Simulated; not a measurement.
The gradient vanishes at this geometry of Al(Me)H.

```xyz
6

Al    -0.9319    -0.8803     0.0000
C      0.7512     0.1797     0.0000
H      1.6544     0.7810     0.0000
H      0.9563    -0.8974     0.0000
H     -0.1585     0.7939     0.0000
H     -2.2715     0.0231     0.0000
```
Charge 0, spin multiplicity 2.

Task: Is this stationary point a minimum or a saddle point for PBE-D3(BJ)/def2-TZVP, unrestricted? Give the evidence from the Hessian.

Result: First-order saddle, 1169i cm⁻¹. Vibrational wavenumbers (cm⁻¹): 1169i, 69, 434, 555, 579, 636, 1371, 1523, 1749, 2949, 3157, 3196. The lowest imaginary mode moves mainly H4, H5. Stepping along it and relaxing lowers the energy by 48.7 kcal/mol: the bonds are kept (that point against this one: sorted bond angles differing by up to 64°), and the point group is then Cs (minimum). The finite-difference Hessian keeps the D3 coordination weights fixed. At the final point <S²> = 0.75.
